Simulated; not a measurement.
Reactions of C₂H₈BGa, SMILES `C[BH][GaH][CH3]`.

Program: an electronic-structure code. Geometries: PBE0-D4/def2-TZVP. ΔE: electronic, gas phase. CCSD(T)/CBS is the MP2 limit (def2-TZVPP, def2-QZVPP) plus CCSD(T) − MP2 in def2-TZVPP, frozen cores. This one scheme is used for every species. DFT in def2-TZVPP. For Ga, Se outer-core shells are correlated without core-valence functions, which leaves a few kJ/mol of doubt a bond. Scalar relativity is left out up to krypton. Each species was taken in one conformer, which may not be the lowest. Close contacts that the SMILES don't draw, and that count in the energies: S···B 2.17 Å in `CBC(F)S`.

```
                                                      reaction  ωB97M-V (kJ/mol)  B2PLYP (kJ/mol)  MP2/CBS(def2) (kJ/mol)  CCSD(T)/CBS(def2) (kJ/mol)
   `C[BH][GaH][CH3]` + `C=C=CF` → `C=C=C(F)BC` + `[CH3][GaH2]`               -69              -67                     -65                         -60
      `C[BH][GaH][CH3]` + `CB(C)N` → `CNB(C)C` + `C[BH][GaH2]`                66               68                      77                          71
    `C[BH][GaH][CH3]` + fluoromethane → `CBCF` + `[CH3][GaH2]`               -29              -24                     -19                         -17
`C[BH][GaH][CH3]` + `CO[SiH2]N` → `CN[SiH2]OC` + `C[BH][GaH2]`                69               72                      82                          76
       `C[BH][GaH][CH3]` + `C[SeH]` → `[CH3][GaH][Se]C` + `BC`              -132             -135                    -144                        -134
                 `C[BH][GaH][CH3]` + H₂ → `[CH3][GaH2]` + `BC`               -39              -41                     -30                         -31
         `C[BH][GaH][CH3]` + `FCS` → `CBC(F)S` + `[CH3][GaH2]`               -39              -31                     -37                         -30
         `C[BH][GaH][CH3]` + `CCF` → `CBC(C)F` + `[CH3][GaH2]`               -25              -18                     -17                         -15
 `C[BH][GaH][CH3]` + acetic acid → `CBOC(C)=O` + `[CH3][GaH2]`              -135             -135                    -131                        -129
           `C[BH][GaH][CH3]` + CH₃OH → `C[O][GaH][CH3]` + `BC`               -88              -94                     -93                         -86
```

Largest T1 diagnostic: 0.015, for `CC(=O)O`.

Wall-clock times of runs on species here (2 to 15 atoms): PBE0-D4/def2-TZVPP single point (23 runs), 0.05 to 4.3 s each on 2 to 4 threads, plus one NVIDIA H100 GPU for one of the runs; wB97M-V/def2-TZVPP single point (23 runs), 0.15 to 16 s each on 2 to 4 threads, plus one NVIDIA H100 GPU for one of the runs; CCSD(T)/def2-QZVPP single point (6 runs), 0.15 to 87 s each on 2 threads, plus one NVIDIA H100 GPU for 3 of the runs; PBE0-D4/def2-TZVP vibrational analysis (17 runs), 0.15 s to 3.6 min each on 2 to 4 threads. They ran on various AMD EPYC, Arm Neoverse and Intel Xeon processors (where recorded). Some hosts and some GPUs were shared, so the times are rough. The program was a development build.
